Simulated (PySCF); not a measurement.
CClF2, charge +1, singlet, geometry from GFN2-xTB (a state made from the parent by changing its charge). Base run: TPSS/pcseg-1 (PySCF).

The PySCF input:
```python
from pyscf import gto, scf, dft

mol = gto.M(
    atom='''
F    -1.133305   -0.976862    0.029427
C    -0.358184    0.026604    0.000082
F    -0.976565    1.133574   -0.028942
Cl    1.243408   -0.092355   -0.000286
''',
    basis='pcseg-1',
    charge=1,
    spin=0,
    verbose=4,
)

mf = dft.RKS(mol)
mf.xc = 'tpss'
mf.kernel()
mf.analyze()
```

Variants of this job, named by their change:

```json
[
 {"change": "base", "ΔE vs base (kcal/mol)": "0.000", "<S^2>": "0.000", "SCF cycles": "10", "outcome": "converged"},
 {"change": "charge = 0; multiplicity = 2", "ΔE vs base (kcal/mol)": "-173.3", "<S^2>": "0.754", "SCF cycles": "10", "outcome": "converged"},
 {"change": "charge = 2; multiplicity = 4", "ΔE vs base (kcal/mol)": "618.9", "<S^2>": "3.757", "SCF cycles": "15", "outcome": "converged"},
 {"change": "charge = 2; multiplicity = 4; reference = restricted open-shell", "ΔE vs base (kcal/mol)": "-", "<S^2>": "-", "SCF cycles": "50", "outcome": "not converged"},
 {"change": "charge = 3; multiplicity = 1", "ΔE vs base (kcal/mol)": "-", "<S^2>": "-", "SCF cycles": "50", "outcome": "not converged"},
 {"change": "charge = 2; multiplicity = 2; reference = restricted open-shell", "ΔE vs base (kcal/mol)": "479.7", "<S^2>": "0.750", "SCF cycles": "14", "outcome": "converged"},
 {"change": "charge = 1; multiplicity = 5", "ΔE vs base (kcal/mol)": "328.3", "<S^2>": "6.005", "SCF cycles": "13", "outcome": "converged"},
 {"change": "charge = 1; multiplicity = 3", "ΔE vs base (kcal/mol)": "[?]", "<S^2>": "[?]", "SCF cycles": "11", "outcome": "converged"},
 {"change": "charge = 2; multiplicity = 2", "ΔE vs base (kcal/mol)": "[?]", "<S^2>": "[?]", "SCF cycles": "12", "outcome": "converged"},
 {"change": "reference = unrestricted", "ΔE vs base (kcal/mol)": "0.000", "<S^2>": "0.000", "SCF cycles": "10", "outcome": "converged"},
 {"change": "charge = 1; multiplicity = 3; reference = restricted open-shell", "ΔE vs base (kcal/mol)": "[?]", "<S^2>": "2.000", "SCF cycles": "14", "outcome": "converged"},
 {"change": "charge = 0; multiplicity = 2; reference = restricted open-shell", "ΔE vs base (kcal/mol)": "-172.3", "<S^2>": "0.750", "SCF cycles": "9", "outcome": "converged"}
]
```

Task: Some entries are withheld; supply them.

Result: 
- charge = 1; multiplicity = 3, ΔE vs base (kcal/mol): 124.2
- charge = 1; multiplicity = 3, <S^2>: 2.005
- charge = 2; multiplicity = 2, ΔE vs base (kcal/mol): 478.9
- charge = 2; multiplicity = 2, <S^2>: 0.753
- charge = 1; multiplicity = 3; reference = restricted open-shell, ΔE vs base (kcal/mol): 125.7

Open shells are given as the SCF converged; they aren't shown to be the lowest states, and a large step between rows can be another state.

All states are at the same geometry, so the differences are vertical. Another spin state of an ion may lie lower. Anions depend strongly on diffuse functions, and one that lies above the neutral species isn't bound at this level. A row whose <S^2> is well above S(S+1) is a mixture of spin states.
